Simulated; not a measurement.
Pulling on the Al1–H2 bond in C2H5Al (SMILES C=[CH][AlH2]) (multiplicity 1 held, fragments rigid). Energies count from the point at 1.582 Å.
Geometry at that point (charge 0, multiplicity 1):
```xyz
8

Al    -0.1364     0.1629     1.1626
H     -0.8151     1.5910     1.2176
H      0.1783    -0.6444     2.4857
C      0.2915    -0.5524    -0.5896
C      0.0180     0.1449    -1.6988
H      0.7594    -1.5259    -0.7301
H      0.2417    -0.2199    -2.6984
H     -0.4483     1.1257    -1.6579
```

R- and RO- levels are restricted; in cc, def2 and unpolarised 6-31G sets they are followed outwards from rest. Active spaces are followed from a long bond inwards. Curves can end on different states.

Frozen-core correlation.

The values were computed with an electronic-structure code.

R-PBE/cc-pV(T+d)Z gives 4.614 eV for the energy at R = 5.063 Å.

Problem. Where do these levels fall relative to PBE: R-r2SCAN/cc-pV(T+d)Z, R-wB97X-V/cc-pV(T+d)Z, R-MP2/cc-pV(T+d)Z, R-CCSD(T)/cc-pV(T+d)Z, SC-NEVPT2 on CASSCF(2,2)/cc-pV(T+d)Z, FIC-MRCISD+Q on CASSCF(2,2)/cc-pV(T+d)Z.

Solution. R-r2SCAN/cc-pV(T+d)Z 0.378; R-wB97X-V/cc-pV(T+d)Z 1.581; R-MP2/cc-pV(T+d)Z 0.677; R-CCSD(T)/cc-pV(T+d)Z -1.352; SC-NEVPT2 on CASSCF(2,2)/cc-pV(T+d)Z -0.973; FIC-MRCISD+Q on CASSCF(2,2)/cc-pV(T+d)Z -0.797 eV. 3 of 6 lie above PBE; the widest gap is to R-wB97X-V/cc-pV(T+d)Z. With the bond this far stretched, restricted CCSD(T) breaks down (T1 = 0.11) and drops below both multireference levels: its value is a failure of the method, not the bond's true energy.

Doubts at one or more of the structures used: a restricted determinant that unrestricted orbitals would lower (R-PBE/cc-pV(T+d)Z, R-r2SCAN/cc-pV(T+d)Z, R-wB97X-V/cc-pV(T+d)Z, R-MP2/cc-pV(T+d)Z, R-CCSD(T)/cc-pV(T+d)Z); other coupled-cluster roots lie near (R-CCSD(T)/cc-pV(T+d)Z); T1 above 0.05 (R-CCSD(T)/cc-pV(T+d)Z).
